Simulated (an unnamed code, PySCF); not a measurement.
Reaction R1 + R2 → P1, each structure at its B3LYP-D3(BJ)/def2-TZVP stationary point, reached from a drawn start (curvature not checked).
R1: H2O (SMILES O), charge 0, multiplicity 1.
R2: CH2O3 (SMILES O=C(O)O), charge 0, multiplicity 1.
P1, CH4O4 (SMILES O.O=C(O)O) (charge 0, multiplicity 1, Z-matrix in Å and degrees):
```
C
O 1 1.1988
O 1 1.3394 2 126.06
H 3 0.9677 1 106.91 2 -0.29
O 1 1.3437 2 125.59 3 179.82
H 5 0.9678 1 107.10 2 1.09
H 5 2.1728 6 126.23 1 -132.05
O 7 0.9644 5 154.35 6 124.20
H 8 0.9627 7 103.82 5 43.09
```

P less R. No zero-point or thermal terms. One arrangement of each flexible species, with no search for the lowest. No counterpoise correction.

Correlated levels freeze the cores. CBS: X⁻³ extrapolation of the correlation energy, Hartree–Fock from the larger set.

The values were computed with the unnamed code with Gaussian orbitals; PySCF for the D3/D4 terms. Each number belongs to the level named beside it.

PBE/def2-TZVPPD gives -2.10 kcal/mol for the reaction energy.

Problem. Predict the shift from PBE, with its sign, for: PBE-D3(BJ)/def2-TZVPPD, r2SCAN/def2-TZVPPD, B3LYP/def2-TZVPPD, wB97M-V/def2-TZVPPD, B2PLYP/def2-TZVPPD, MP2/CBS(aug-cc-pVTZ, aug-cc-pVQZ), MP2/CBS(aug-cc-pVTZ, aug-cc-pVQZ) + ΔCCSD(T)/aug-cc-pVTZ.

Solution. PBE-D3(BJ)/def2-TZVPPD -0.79; r2SCAN/def2-TZVPPD -0.58; B3LYP/def2-TZVPPD 0.47; wB97M-V/def2-TZVPPD -0.64; B2PLYP/def2-TZVPPD -0.14; MP2/CBS(aug-cc-pVTZ, aug-cc-pVQZ) -0.74; MP2/CBS(aug-cc-pVTZ, aug-cc-pVQZ) + ΔCCSD(T)/aug-cc-pVTZ -0.86 kcal/mol. 1 of 7 lie above PBE; the widest gap is to MP2/CBS(aug-cc-pVTZ, aug-cc-pVQZ) + ΔCCSD(T)/aug-cc-pVTZ.
